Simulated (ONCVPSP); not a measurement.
curium, ONCV: configuration errors across variants

```
Element                 : curium
Generator               : ONCVPSP 4.0.1
Type                    : optimised norm-conserving Vanderbilt (ONCV)
Functional              : PBEsol
Relativity              : scalar-relativistic
Frozen core             : [Xe] 4f14 5d10
Valence charge          : 18
Reference configuration : 5f7 6s2 6p6 6d1 7s2
Partial waves           : 6s+7s: rc 2.50 bohr, ncon 4, nbas 7, qcut 4 1/bohr, 2 projectors; 6p: rc 2.85 bohr, ncon 4, nbas 7, qcut 6 1/bohr, 1 projector; 6d: rc 3.10 bohr, ncon 3, nbas 8, qcut 4.8 1/bohr, 2 projectors, debl 2.7 Ha; 5f: rc 1.55 bohr, ncon 4, nbas 9, qcut 13.3 1/bohr, 2 projectors, debl 1.2 Ha
Local potential         : polynomial inside 1.00 bohr (lpopt 5, dvloc0 0 Ha)
Core correction         : Teter function, fcfact 5.75, rcfact 1.75
```

All-electron excitation energies from the reference (eV): (1) 5f7 6s2 6p6 6d1 7s1 7.179; (2) 5f7 6s2 6p6 6d1 7s0 19.986; (3) 5f6 6s2 6p6 6d2 7s1 13.990.

2 further variants failed, have other tests or another functional or relativity, and are left out.

A true bound ghost makes a file unfit for plane-wave use even where its test errors are small: the radial tests pick states by their node count and pass the ghost by.

Errors AE − PS in meV (a dash: test not solved or not reliable):

| change | (1) | (2) | (3) | bound ghosts | GHOST(+) flags above zero |
| --- | --- | --- | --- | --- | --- |
| base | -6.7 | -29 | +29 | s, p | d |
| local potential polynomial inside 1.45 bohr (lpopt 5, dvloc0 3 Ha) | -6.5 | -29 | +101 | none | s |
| f: ncon 3, nbas 8 | -6.7 | -29 | +33 | s, p | d |
| f: rc 1.4 | -6.7 | -29 | +24 | s, p, f | d |
| s: qcut 4.5; p: qcut 6.8; d: qcut 5.4; f: qcut 15 | -6.5 | -28 | +23 | s, p | d |

Task: Give the same row for: all radii but the core radius scaled by about 1.27 (s 3.18, p 3.62, d 3.94, f 1.96 bohr); local potential polynomial inside 1.26 bohr (lpopt 5, dvloc0 0 Ha).

Result: -14, -64, -776; bound ghosts: s, p; GHOST(+) flags above zero: d.

Timing: 6 timed runs behind this took 7.1 to 9.1 s of wall time each (median 7.4 s), on one thread (processor not recorded).
